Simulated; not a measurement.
Reactions of ClFH₂NY, SMILES `[NH2][Y]([F])[Cl]`.

Computed with an electronic-structure code on PBE0-D4/def2-TZVP structures; ΔE is electronic, products minus reactants. CCSD(T)/CBS adds triple-zeta CCSD(T) − MP2 to the extrapolated MP2 energy (def2 sets, frozen cores). This one scheme is used for every species. Functionals use def2-TZVPP. def2 core potentials past Kr. For Li, V, Y outer-core shells are correlated without core-valence functions, which leaves a few kJ/mol of doubt a bond. Scalar relativity is left out up to krypton. Each species was taken in one conformer, which may not be the lowest.

| reaction | PBE-D4 (kJ/mol) | CCSD(T)/CBS(def2) (kJ/mol) |
| --- | --- | --- |
| `[NH2][Y]([F])[Cl]` + `N[SiH2]O[SiH2][SiH3]` → `[NH2][Y]([NH2])[Cl]` + `F[SiH2]O[SiH2][SiH3]` | 58 | 46 |
| `[NH2][Y]([F])[Cl]` + CH₄ → `[CH3][Y]([F])[Cl]` + NH₃ | 132 | 131 |
| `[NH2][Y]([F])[Cl]` + `CNC` → `C[N](C)[Y]([NH2])[F]` + HCl | 134 | 142 |
| `[NH2][Y]([F])[Cl]` + HCl → `[F][Y]([Cl])[Cl]` + NH₃ | -118 | -126 |
| `[NH2][Y]([F])[Cl]` + H₂O → `[NH2][Y]([OH])[F]` + HCl | 59 | 64 |
| `[NH2][Y]([F])[Cl]` + `CC1=CS1` → `[CH3][Y]([F])[Cl]` + `NC1=CS1` | 135 | 151 |
| `[NH2][Y]([F])[Cl]` + `C[N](C)[V](=[NH])([NH2])[NH2]` → `C[N](C)[Y]([NH2])[F]` + `[NH]=[V]([NH2])([NH2])[Cl]` | 59 | 74 |
| `[NH2][Y]([F])[Cl]` + `[Li][O]C` → `C[O][Y]([NH2])[Cl]` + `[Li][F]` | -12 | -22 |
| `[NH2][Y]([F])[Cl]` + NH₃ → `[NH2][Y]([NH2])[Cl]` + H–F | 135 | 130 |
| `[NH2][Y]([F])[Cl]` + CH₄ → `[CH3][Y]([NH2])[F]` + HCl | 260 | 266 |

Largest T1 diagnostic: 0.031, for `[NH]=[V]([NH2])([NH2])[Cl]`, so its coupled-cluster energy is less sure.

Wall times of runs on species here (2 to 18 atoms): PBE-D4/def2-TZVPP single point (22 runs), 0.2 to 19 s each on 2 to 4 threads, plus one NVIDIA H100 GPU for 3 of the runs; PBE0-D4/def2-TZVP vibrational analysis (18 runs), 0.8 s to 9.1 min each on 2 to 4 threads. They ran on various AMD EPYC, Arm Neoverse and Intel Xeon processors (where recorded). Some hosts and some GPUs were shared, so the times are rough. The program was a development build.
